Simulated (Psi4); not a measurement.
C$_{6}$H$_{10}$O$_{2}$, singlet, geometry from GFN2-xTB.

The Psi4 input:
```
memory 2 GB

molecule {
0 1
C    -2.03773908    1.52533617   -0.86313252
C    -1.49269935    0.51085955   -0.19960900
C    -2.23117021   -0.35568619    0.76832648
C    -0.05223104    0.21327152   -0.43018335
O     0.66353829    0.83470224   -1.17780370
O     0.36004950   -0.84169415    0.28586103
C     1.73014860   -1.21487093    0.15670106
C     2.62267592   -0.38157608    1.06574614
H    -1.44574586    2.10968278   -1.54692388
H    -3.07290832    1.79630648   -0.74536964
H    -1.76368368   -0.30425766    1.74997651
H    -2.19612203   -1.39414572    0.44415090
H    -3.26784852   -0.03982400    0.84832338
H     2.03507474   -1.08974821   -0.88773376
H     1.76434649   -2.27137817    0.43174035
H     3.64889395   -0.72869457    0.98695716
H     2.58014649    0.66331239    0.76821690
H     2.29523560   -0.46932248    2.09911069
}

set {
  basis def2-tzvp
}

energy('cam-b3lyp')
print_variables()
```

Question: What is the computed number of basis functions (CAM-B3LYP/def2-TZVP (Psi4))?

Answer: 308

Question: Predict the nuclear repulsion energy from CAM-B3LYP/def2-TZVP.

Answer: 380.1324 Eh

Question: What total energy does CAM-B3LYP/def2-TZVP give?

Answer: -385.0712 Eh

Question: Predict the dipole moment from CAM-B3LYP/def2-TZVP.

Answer: 1.92 D

Question: Roughly what does it cost on one core?

Answer: very roughly 2.3 core-minutes.
